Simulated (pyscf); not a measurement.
O=Mo(=O)(OH)–Cl (SMILES [O]=[Mo](=[O])([OH])[Cl]) → O=Mo(=O)(OH)–Cl (SMILES [O]=[Mo](=[O])([OH])[Cl]) (hydrogen shift; singlet surface; H–O broken, H–O formed). Single points on ωB97X-D3(BJ)/def2-SVP structures (PySCF, gas phase). Energies in eV from the reactant's lowest minimum found.

```tsv
level	barrier	reaction energy
ωB97X-D3(BJ)/def2-TZVP	(withheld)	0.00
B3LYP-D3(BJ)/def2-TZVP	2.29	0.00
PBE0-D3(BJ)/def2-TZVP	2.22	0.00
M06-2X/def2-TZVP	(withheld)	0.00
ωB97M-D3(BJ)/def2-TZVP	2.35	0.00
HF/def2-TZVP	2.97	0.00
```

Problem. What belongs in the gaps?

Solution. 
- ωB97X-D3(BJ)/def2-TZVP, barrier: 2.36
- M06-2X/def2-TZVP, barrier: 2.38

The functionals in the table span 0.16 eV in this barrier, from PBE0-D3(BJ) to M06-2X. At the saddle there is also a short H–Mo contact that neither side keeps: the hydrogen passes between two oxygens bound to the same Mo, which brings it near the metal. The contact alone doesn't show that Mo assists the step. One saddle was located; it need not be the lowest between these sides. Elements past Kr carry the def2 core potentials, without spin-orbit coupling.
